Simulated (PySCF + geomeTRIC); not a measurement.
Species: C₃H₄N, SMILES `C=CC#[NH+]` (charge 1, multiplicity 1).

### Question
Give a relaxed geometry from r2SCAN-D4/def2-TZVP (PySCF + geomeTRIC).

### Answer
the end point of this relaxation (outside a Z-matrix the atoms follow the SMILES, hydrogens last).
Bonded distances (Å): C1–C2 1.343, C1–H5 1.084, C1–H6 1.084, C2–C3 1.398, C2–H7 1.087, C3–N4 1.146, N4–H8 1.007. Angles (°): C2–C1–H5 122.4, C2–C1–H6 119.7, H5–C1–H6 117.9, C1–C2–C3 120.6, C1–C2–H7 123.8, C3–C2–H7 115.6, C2–C3–N4 178.7, C3–N4–H8 179.8.
